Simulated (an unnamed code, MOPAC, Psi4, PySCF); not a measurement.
Molecule: bis(ethenyl)borinic acid, C4H7BO, net charge 0, singlet state. SMILES: OB(C=C)C=C
Coordinates optimised at B3LYP-D3(BJ)/def2-TZVP (unnamed code):
```xyz
13

C      2.5346    -0.3157    -0.0898
C      1.3031    -0.8205     0.0139
B      0.0180     0.0561     0.0729
O      0.1773     1.4135     0.0237
C     -1.4010    -0.5974     0.1721
C     -2.5428     0.0124    -0.1508
H      3.4202    -0.9404    -0.1343
H      2.6957     0.7557    -0.1338
H      1.2014    -1.9029     0.0539
H     -0.6462     1.9041     0.1098
H     -1.4667    -1.6380     0.4833
H     -3.5074    -0.4801    -0.1001
H     -2.5683     1.0397    -0.5058
```
Charge 0, spin multiplicity 1.

Quantity: size of the dipole moment, in D. Terms: non-relativistic; dispersion terms only where a functional's name holds one; spin-orbit terms left out; six Cartesian d functions in 6-31G* and its kin unless marked 5d; 6-311+G** with 5d. First-principles rows: single points at B3LYP-D3(BJ) geometries (unnamed code). Semi-empirical rows: dipoles at the shared geometry.

| level | program | size of the dipole moment (D) |
|---|---|---|
| AM1 | MOPAC | 1.02 |
| PM3 | MOPAC | 0.95 |
| PM6 | MOPAC | 1.19 |
| MNDO | MOPAC | 1.05 |
| PBE/6-31G* | unnamed code | 1.25 |
| PBE/def2-SVP | unnamed code | 1.24 |
| BLYP/6-31G* | unnamed code | 1.24 |
| BP86/6-31G* (5d) | PySCF | 1.26 |
| B3LYP/6-31+G* | unnamed code | 1.35 |
| PBE0/6-311+G** | unnamed code | 1.31 |
| M06-2X/6-31G* (5d) | PySCF | 1.35 |
| M06-2X/6-311+G** | PySCF | 1.35 |
| wB97X-D/6-311+G** | Psi4 | 1.34 |

No value to compare with is used here. The 13 habitual levels span 0.95 (PM3) to 1.35 D (M06-2X/6-311+G**).

The levels are drawn from those run, B3LYP/6-31G* more often than the rest, none by its result; left out are runs that failed, that the program found above a lower state of the same kind, or whose <S^2> lies over 0.5 above the pure value.
